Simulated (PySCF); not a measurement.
Isomers of C9H16. Computed with PBE0-D3(BJ)/def2-SVP geometry optimisation, gas phase (PySCF 2.14.0). Energies are electronic, without zero-point or thermal terms, for one conformer each. No frequencies were run at this level. Point groups hold within 0.08 Å.

Task: Order them by energy at this level, lowest first, and give relative energies in kcal/mol.
A. `[CH3:1][C:2]#[C:3][CH2:4][CH2:5][C:6]([CH3:7])([CH3:8])[CH3:9]` with C3–C4–C5–C6 180°
B. `[CH:1]#[C:2][CH2:3][C@@H:4]([CH3:5])[CH2:6][CH:7]([CH3:8])[CH3:9]` with C2–C3–C4–C5 -68°, C3–C4–C6–C7 54°, C4–C6–C7–C8 -179°
C. `[CH2:1]=[C:2]([CH3:3])[C:4](=[CH2:5])[C:6]([CH3:7])([CH3:8])[CH3:9]` with C1–C2–C4–C5 97°
D. `C1C[C@H]2CCC[C@@H](C1)C2`
E. `[CH3:1][CH2:2][C@@H:3]1[CH2:4][CH2:5][C:6]12[CH2:7][CH2:8][CH2:9]2` with C1–C2–C3–C4 -68°

Result: D (0.0), E (40.2), C (43.7), A (52.1), B (57.7).

As drawn, the highest has a C≡C bond, which the lowest lacks.

```csv
SMILES,E (Eh),E rel (kcal/mol),dipole (D),point group,"A, B, C (MHz)"
C1C[C@H]2CCC[C@@H](C1)C2,-351.95674,0.0,0.10,Cs,"2233, 1803, 1428"
CC[C@@H]1CCC12CCC2,-351.89275,40.2,0.12,C1,"2822, 1117, 953.1"
C=C(C)C(=C)C(C)(C)C,-351.88704,43.7,0.46,C1,"2214, 1214, 1158"
CC#CCCC(C)(C)C,-351.87371,52.1,0.14,near Cs,"3750, 586.0, 576.1"
C#CC[C@@H](C)CC(C)C,-351.86475,57.7,0.60,C1,"2033, 1023, 868.4"
```

Cost: 5 timed runs behind this (PBE0-D3(BJ)/def2-SVP geometry optimisation; inputs of 25 atoms) needed 88 s to 4.4 min of wall time each (median 2.1 min), on one thread (processor not recorded).
